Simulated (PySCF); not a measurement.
Excitations are Tamm–Dancoff values on a coarser integration grid. The basis has no diffuse functions, so Rydberg states are missing or too high.

Z-matrix (Å, degrees):
```
N
H 1 1.0138
C 1 1.4465 2 109.33
H 3 1.0982 1 107.25 2 173.38
H 3 1.0987 4 107.93 1 123.33
O 3 1.4093 4 111.91 5 115.25
H 6 0.9658 3 106.68 4 70.85
C 1 1.4564 2 110.65 3 126.47
H 8 1.0899 1 109.40 2 54.81
H 8 1.0920 9 107.77 1 -118.91
H 8 1.1005 9 108.13 10 -116.20
```
Charge 0, spin multiplicity 1.

Problem. Estimate the S1 oscillator strength, S1–T1 gap (TDA), T1 excitation (TDA), HOMO–LUMO gap and HOMO that PBE-D3(BJ)/def2-TZVP // B3LYP-D3(BJ)/def2-TZVP run with PySCF returns for this input.

Solution. 
| Item | Result |
|---|---|
| S1 oscillator strength | 0.010 |
| S1–T1 gap (TDA) | 0.25 eV |
| T1 excitation (TDA) | 5.57 eV |
| HOMO–LUMO gap | 5.74 eV |
| HOMO | -5.34 eV |
